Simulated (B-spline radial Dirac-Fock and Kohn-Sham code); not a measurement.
# The L3-M45M45 Auger spectrum of Th

System: the free thorium atom in the configuration 1s2 2s2 2p6 3s2 3p6 3d10 4s2 4p6 4d10 4f14 5s2 5p6 5d10 6s2 6p6 6d2 7s1 7p1 (an excited configuration).

Calculated with an atomic code on a B-spline grid, using ΔSCF Dirac-Fock with Breit, self-energy and vacuum polarisation, finite nucleus, configuration average. The two-hole levels come from diagonalising the Coulomb interaction among the jj configurations; intensities are independent-particle Coulomb rates. Kinetic energies are from the vacuum level. Correlation and solid-state effects are left out. Open outer shells are spectators and are not coupled to the holes.

| kinetic energy (eV) | J | leading jj holes (weight) | leading LS term (weight) |
| --- | --- | --- | --- |
| 9180.2 | 0 | M4M4 (1.00) | ³P0 (0.54) |
| 9209.8 | 2 | M4M4 (1.00) | ³F2 (0.63) |
| 9357.4 | 4 | M4M5 (1.00) | ¹G4 (0.84) |
| 9358.6 | 1 | M4M5 (1.00) | ³P1 (1.00) |
| 9364.2 | 2 | M4M5 (1.00) | ³P2 (0.51) |
| 9376.3 | 3 | M4M5 (1.00) | ³F3 (1.00) |
| 9496.8 | 0 | M5M5 (1.00) | ¹S0 (0.54) |
| 9521.9 | 2 | M5M5 (1.00) | ¹D2 (0.49) |
| 9532.5 | 4 | M5M5 (1.00) | ³F4 (0.84) |

The intensity is shared as follows: 9357.4 eV 47.4 %, 9532.5 eV 25.5 %, 9376.3 eV 7.9 %, 9521.9 eV 7.9 %, 9364.2 eV 6.1 %, 9209.8 eV 2.7 %, 9496.8 eV 1.5 %, 9180.2 eV 0.5 %, 9358.6 eV 0.5 %.

The strongest line, by its leading LS label ¹G4, lies at 9357.4 eV. The mean weight of the leading component is 1.00 in jj and 0.71 in LS coupling, so jj labels describe these levels better.
